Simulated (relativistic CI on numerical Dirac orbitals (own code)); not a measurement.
**Inner-shell lines of Ar11+**

These numbers are calculated, not measured: Dirac-Coulomb-Breit CI, KLI orbitals optimised for each configuration, QED by a radiative potential, unscaled Slater integrals (own radial code, finite nucleus).

CI space: 1s2 2s2 2p3, 1s 2s2 2p4, 1s 2s2 2p3 3p, 1s2 2s 2p4, 1s 2s 2p5, 1s 2s 2p4 3p. Levels of other configurations are missing.

The table holds the strongest lines. The upper levels have an inner-shell vacancy. Auger decay, open to those above the ionisation limit, is not computed, and radiative decays to configurations outside the model are missing too. Absolute energies can be off by a few tenths of a per cent, and with unscaled integrals term splittings come out 10 to 25 % too wide, so close lines can change order. LS names give the leading component, which can be well under half, for lower levels too. Brackets number the levels in order of energy.

```
  λ (Å)                   Upper                    Lower   A (s⁻¹)  gA (s⁻¹)
4.13409  1s 2s 2p5 2P°_3/2 [25]   1s2 2s 2p4 2S_1/2 [11]  2.60e+13  1.04e+14
4.12551  1s 2s2 2p4 2D_5/2 [18]  1s2 2s2 2p3 2P°_3/2 [5]  2.71e+13  1.62e+14
4.12243  1s 2s 2p5 2P°_3/2 [27]   1s2 2s 2p4 2P_3/2 [12]  6.34e+13  2.54e+14
4.12092  1s 2s2 2p4 2P_3/2 [19]  1s2 2s2 2p3 2P°_3/2 [5]  3.89e+13  1.55e+14
4.12021  1s 2s2 2p4 2P_3/2 [19]  1s2 2s2 2p3 2P°_1/2 [4]  2.42e+13  9.67e+13
  4.119  1s 2s 2p5 4P°_5/2 [22]    1s2 2s 2p4 4P_3/2 [7]  2.83e+13  1.70e+14
4.11868  1s 2s2 2p4 2P_1/2 [20]  1s2 2s2 2p3 2P°_1/2 [4]  6.26e+13  1.25e+14
4.11772  1s 2s 2p5 4P°_3/2 [23]    1s2 2s 2p4 4P_1/2 [8]  3.93e+13  1.57e+14
4.11763  1s 2s2 2p4 4P_5/2 [14]  1s2 2s2 2p3 4S°_3/2 [1]  4.72e+13  2.83e+14
4.11715  1s 2s 2p5 2P°_3/2 [25]   1s2 2s 2p4 2D_5/2 [10]  1.16e+14  4.65e+14
4.11693  1s 2s 2p5 4P°_5/2 [22]    1s2 2s 2p4 4P_5/2 [6]  6.57e+13  3.94e+14
4.11557  1s 2s 2p5 2P°_1/2 [26]    1s2 2s 2p4 2D_3/2 [9]  1.41e+14  2.83e+14
4.11495  1s 2s 2p5 4P°_1/2 [24]    1s2 2s 2p4 4P_3/2 [7]  7.82e+13  1.56e+14
4.11486  1s 2s2 2p4 4P_3/2 [15]  1s2 2s2 2p3 4S°_3/2 [1]  4.72e+13  1.89e+14
4.11465  1s 2s 2p5 4P°_3/2 [23]    1s2 2s 2p4 4P_5/2 [6]  4.23e+13  1.69e+14
4.11324  1s 2s2 2p4 2D_5/2 [18]  1s2 2s2 2p3 2D°_5/2 [3]  6.70e+13  4.02e+14
4.11303  1s 2s2 2p4 2D_3/2 [17]  1s2 2s2 2p3 2D°_3/2 [2]  9.23e+13  3.69e+14
4.10868  1s 2s2 2p4 2P_3/2 [19]  1s2 2s2 2p3 2D°_5/2 [3]  1.17e+14  4.70e+14
4.10689  1s 2s2 2p4 2S_1/2 [21]  1s2 2s2 2p3 2P°_3/2 [5]  8.25e+13  1.65e+14
4.10675  1s 2s2 2p4 2P_1/2 [20]  1s2 2s2 2p3 2D°_3/2 [2]  1.01e+14  2.03e+14
```

Run time: the run behind this needed 0.22 s of wall time on one thread (processor not recorded).
